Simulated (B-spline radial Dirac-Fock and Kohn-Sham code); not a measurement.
# K-shell conversion coefficients of Sg against transition energy

The computed values come from a B-spline atomic structure program: a Dirac-Hartree-Slater potential of the neutral atom with a Latter tail (no hole, which puts coefficients of high multipoles low close above an edge), finite nucleus with surface currents. Subshells within 1 keV of threshold and pair formation are left out.

```csv
energy (keV),E5,M1,M2,M3,M4,M5
200,0.100,8.64,20.4,21.4,17.0,12.4
226,0.309,6.12,14.0,17.7,19.5,20.7
243,0.444,4.99,11.3,15.3,18.9,22.9
332,0.717,2.08,4.36,6.87,10.7,16.8
383,0.667,1.40,2.85,4.58,7.36,12.0
412,0.619,1.14,2.30,3.70,6.00,9.87
475,0.510,0.773,1.52,2.44,3.97,6.54
500,0.470,0.671,1.31,2.10,3.41,5.60
590,0.350,0.426,0.819,1.30,2.07,3.35
596,0.343,0.414,0.796,1.26,2.01,3.25
927,0.138,0.123,0.238,0.361,0.540,0.809
1000,0.117,0.100,0.195,0.293,0.433,0.640
1020,0.112,0.0947,0.185,0.278,0.410,0.603
1070,0.101,0.0830,0.163,0.244,0.357,0.521
1440,0.0535,0.0364,0.0761,0.111,0.157,0.218
1800,0.0334,0.0193,0.0433,0.0631,0.0868,0.117
2000,0.0268,0.0143,0.0333,0.0485,0.0662,0.0881
2060,0.0252,0.0131,0.0309,0.0450,0.0614,0.0814
```

**Question.** How fast do they fall between 1800 and 2060 keV?

**Answer.** As powers of the energy: E5 E^-2.08, M1 E^-2.87, M2 E^-2.50, M3 E^-2.50, M4 E^-2.57, M5 E^-2.69.
